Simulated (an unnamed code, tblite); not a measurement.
Forces on Al(CNMe)H3 (C2H6AlN) at its PBE-D4/def2-SVP geometry. The state is a singlet with charge 0.

The xTB rows come from tblite. Another isomer (singlet) lies 0.91 eV lower at PBE0-D4/def2-TZVP; other spin states weren't run for this one.

GFN1-xTB (tblite), largest force 1.60 eV/Å:

```xyz
10
positions Å, forces eV/Å
Al    0.476    0.002   -2.391    0.089    0.003   -0.435
C     0.065   -0.004   -0.348   -0.314   -0.003    1.571
C    -0.436   -0.002    2.190   -0.130    0.001    0.664
N    -0.163   -0.004    0.805    0.298    0.002   -1.494
H    -0.902   -0.963    2.484    0.226    0.441   -0.194
H    -1.129    0.827    2.436    0.330   -0.381   -0.172
H     0.506    0.133    2.759   -0.421   -0.062   -0.319
H     1.140    1.471   -2.513   -0.294   -0.643    0.067
H    -1.024   -0.187   -2.961    0.654    0.083    0.266
H     1.467   -1.273   -2.461   -0.437    0.558    0.046
```

GFN2-xTB (tblite), largest force 2.74 eV/Å:

```
Al 0.134 0.003 -0.661
C -0.535 -0.003 2.684
C 0.033 0.001 -0.166
N 0.276 0.004 -1.375
H 0.246 0.457 -0.263
H 0.353 -0.395 -0.239
H -0.424 -0.064 -0.392
H -0.188 -0.383 0.104
H 0.378 0.049 0.220
H -0.273 0.332 0.089
```

PBE-D4/def2-TZVP (unnamed code), largest force 0.89 eV/Å:

```
Al 0.004 0.000 -0.022
C -0.159 0.001 0.806
C -0.082 0.001 0.418
N 0.174 0.000 -0.876
H 0.132 0.258 -0.112
H 0.192 -0.223 -0.098
H -0.247 -0.036 -0.185
H -0.029 -0.059 0.017
H 0.057 0.008 0.036
H -0.042 0.051 0.016
```

Wall time with 10 atoms in the input: PBE-D4/def2-TZVP single point in the unnamed code, 2.3 s on 2 threads, on Arm Neoverse V1. The hosts were shared with other jobs. The unnamed code was a development build.
